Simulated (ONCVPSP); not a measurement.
LDA (Perdew-Wang 92) ONCV dataset for Ho, scalar-relativistic all-electron reference.

ONCVPSP 4.0.1 input, shortened (lines: element, Z, core and valence counts, functional; n l f; lmax; l rc ep ncon nbas qcut; lloc lpopt rc5 dvloc0; l nproj debl; icmod fcfact rcfact), LDA (Perdew-Wang 92), scalar-relativistic:

```
  Ho 67.00   10    4  -001012      upf
    1    0    2.00
    2    0    2.00
    2    1    6.00
    3    0    2.00
    3    1    6.00
    3    2   10.00
    4    0    2.00
    4    1    6.00
    4    2   10.00
    5    0    2.00
    4    3   11.00
    5    1    6.00
    6    0    1.75
    6    1    0.25
    3
    0    1.30    0.00    4    9    5.40
    1    2.55    0.00    4    8    4.80
    2    2.65    0.03    4    7    3.90
    3    0.85    0.00    4    9   21.70
    4    5    0.60    2.00
    0    2    3.70
    1    2    2.90
    2    2    1.20
    3    2    3.50
    1    0.60    0.00
```

Task: Does this generation succeed?

Result: No. ONCVPSP 4.0.1 stopped with "oncvpsp: lschvkbb ERROR 1 0 100": the bound-state solver with the separable projectors failed. The 6s radius of 1.30 bohr lies inside the outermost node of the all-electron wave at 1.54 bohr.

Timing: the ONCVPSP run behind this lasted 2.6 s of wall time on one thread (processor not recorded).
